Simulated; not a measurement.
Ti, configuration [Ar] 3d2 4s2 (the NIST ground configuration). All-electron calculation, Dirac Kohn-Sham, PBE, spin-unpolarised, spherical densities, finite nucleus; open shells are shared between the two j in proportion to 2j + 1; Fermi nuclear charge, rms radius 3.5921 fm. Program: a radial shooting solver on a logarithmic mesh with Libxc functionals.

Normalised radial functions P(r) = r R(r) (large component), r in bohr:

| r | 3s1/2 | 3p3/2 | 4s1/2 |
|---|---|---|---|
| 0.01011 | 0.1812 | 0.0108 | 0.0489 |
| 0.01326 | 0.2199 | 0.0180 | 0.0594 |
| 0.01741 | 0.2600 | 0.0296 | 0.0702 |
| 0.02285 | 0.2965 | 0.0479 | 0.0800 |
| 0.03 | 0.3210 | 0.0762 | 0.0866 |
| 0.03937 | 0.3207 | 0.1185 | 0.0864 |
| 0.05168 | 0.2797 | 0.1785 | 0.0752 |
| 0.06784 | 0.1817 | 0.2582 | 0.0486 |
| 0.08904 | 0.0183 | 0.3537 | 0.0042 |
| 0.1169 | -0.1988 | 0.4506 | -0.0545 |
| 0.1534 | -0.4232 | 0.5185 | -0.1147 |
| 0.1998 | -0.5668 | 0.5125 | -0.1520 |
| 0.2622 | -0.5359 | 0.3821 | -0.1399 |
| 0.3442 | -0.2555 | 0.0986 | -0.0583 |
| 0.4517 | 0.2355 | -0.3050 | 0.0786 |
| 0.5929 | 0.7607 | -0.7190 | 0.2122 |
| 0.7783 | 1.0813 | -0.9903 | 0.2581 |
| 1.022 | 1.0511 | -1.0054 | 0.1569 |
| 1.341 | 0.7459 | -0.7870 | -0.0722 |
| 1.76 | 0.3862 | -0.4759 | -0.3364 |
| 2.31 | 0.1412 | -0.2178 | -0.5294 |
| 3.008 | 0.0361 | -0.0752 | -0.5862 |
| 3.948 | 0.0054 | -0.0169 | -0.4975 |
| 5.183 | 0.0004 | -0.0023 | -0.3200 |
| 6.803 | 0.0000 | -0.0002 | -0.1538 |
| 8.929 | 0.0000 | 0.0000 | -0.0519 |
| 11.72 | 0.0000 | 0.0000 | -0.0112 |

3s1/2: eigenvalue -62.623 eV, 2 radial nodes at r = 0.0913, 0.400 bohr, <r> = 1.01 bohr, 90 % of the charge inside 1.51 bohr. 3p3/2: eigenvalue -38.636 eV, 1 radial node at r = 0.370 bohr, <r> = 1.09 bohr, 90 % of the charge inside 1.68 bohr. 4s1/2: eigenvalue -4.467 eV, 3 radial nodes at r = 0.0910, 0.390, 1.24 bohr, <r> = 3.51 bohr, 90 % of the charge inside 5.31 bohr.

The calculation behind this took 0.09 s on one thread (processor not recorded).
